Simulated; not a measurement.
The gradient vanishes at this geometry of PtH4 (point group C4v).

```xyz
5

Pt    -0.0008    -0.0116    -0.4968
H      1.4834    -0.0067     0.1205
H      0.0082     1.4863     0.0866
H     -1.4813     0.0103     0.1288
H     -0.0095    -1.4783     0.1610
```
Charge 0, spin multiplicity 3.

**Question.** Is this stationary point a minimum or a saddle point for PBE/def2-TZVP with def2 ECPs, unrestricted? Give the evidence from the Hessian.

**Answer.** Minimum. Harmonic wavenumbers (cm⁻¹): 378, 379, 764, 783, 799, 1824 (the lowest ones). At this level the state lies 41.9 kcal/mol above the minimum reached from the same start at multiplicity 1, which has a different structure (D2d, with the hydrogens paired as two stretched H2 ligands). At this point <S²> = 2.00. Spin–orbit coupling is left out, which matters for heavy atoms.
